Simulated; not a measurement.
Species: Fr I. Configuration: [Rn] 7s1.

All-electron calculation, non-relativistic Kohn-Sham, r2SCAN, spin-polarised, spherical densities, point nucleus; open shells are filled with parallel spins first (spin-orbit coupling, left out, can overturn this in heavy ions); meta-GGA in the generalised Kohn-Sham scheme; relativity is left out, which matters for an element this heavy. Program: a radial shooting solver on a logarithmic mesh with Libxc functionals.

Energy parts (Ry):
total: -44960.6734
kinetic: 44951.0104
electron-nucleus: -106786.4789
Hartree: 17672.5521
exchange-correlation: -797.7570

Orbitals (lengths in bohr, moments of r in powers of bohr; r(max) is where P^2 peaks; r(90%) holds 90 % of the orbital's charge):
orbital  occ.  eigenvalue (Ry)   <1/r>   r(max)  r(90%)
1s up       1        -6577.604   86.44  0.01154  0.0309
1s down     1        -6577.604   86.44  0.01154  0.0309
2s up       1        -1127.427   20.45  0.06254   0.112
2s down     1        -1127.427   20.45  0.06254   0.112
2p up       3        -1087.901   20.48  0.04847  0.0993
2p down     3        -1087.901   20.48  0.04847  0.0993
3s up       1        -277.6556   8.017   0.1696   0.266
3s down     1        -277.6555   8.017   0.1696   0.266
3p up       3        -258.6266   7.969   0.1592   0.258
3p down     3        -258.6265   7.969   0.1592   0.258
3d up       5        -223.1494   7.904   0.1246   0.232
3d down     5        -223.1493   7.904   0.1246   0.232
4s up       1        -66.76821   3.585   0.3729   0.560
4s down     1        -66.76794   3.585   0.3729   0.560
4p up       3        -58.13089   3.499   0.3705   0.568
4p down     3        -58.13061   3.499   0.3705   0.568
4d up       5        -42.13610   3.333   0.3597   0.583
4d down     5        -42.13580   3.333   0.3597   0.583
4f up       7        -20.27672   3.062   0.3114   0.607
4f down     7        -20.27641   3.062   0.3114   0.607
5s up       1        -13.33353   1.595   0.7882    1.19
5s down     1        -13.33288   1.595   0.7883    1.19
5p up       3        -10.18111   1.501   0.8190    1.26
5p down     3        -10.18041   1.501   0.8190    1.26
5d up       5         -4.81933   1.282   0.9027    1.50
5d down     5         -4.81814   1.282   0.9026    1.50
6s up       1         -1.72883  0.6401    1.785    2.86
6s down     1         -1.72641  0.6390    1.786    2.87
6p up       3         -0.95804  0.5497    2.003    3.37
6p down     3         -0.95565  0.5504    2.004    3.35
7s up       1         -0.15835  0.1966    5.318    8.96

The highest occupied level is 7s up at -2.155 eV. Virial ratio -V/T = 2.00021. The electron density at the nucleus is 4.743e+05 e/bohr^3. The density falls to 0.001 e/bohr^3 at r = 4.83 bohr. Summed over all electrons, <r^2> = 112.8 bohr^2, which gives a Langevin (diamagnetic) susceptibility term of -89.4 x 10^-6 cm^3/mol. The spin density at the nucleus is 3.892 e/bohr^3 (1s 0.016, 2s 0.007, 3s 0.005, 4s 0.000, 5s 0.013, 6s 0.200, 7s 3.652).

Run time: the calculation behind this took 0.3 s of wall time on one thread (processor not recorded).
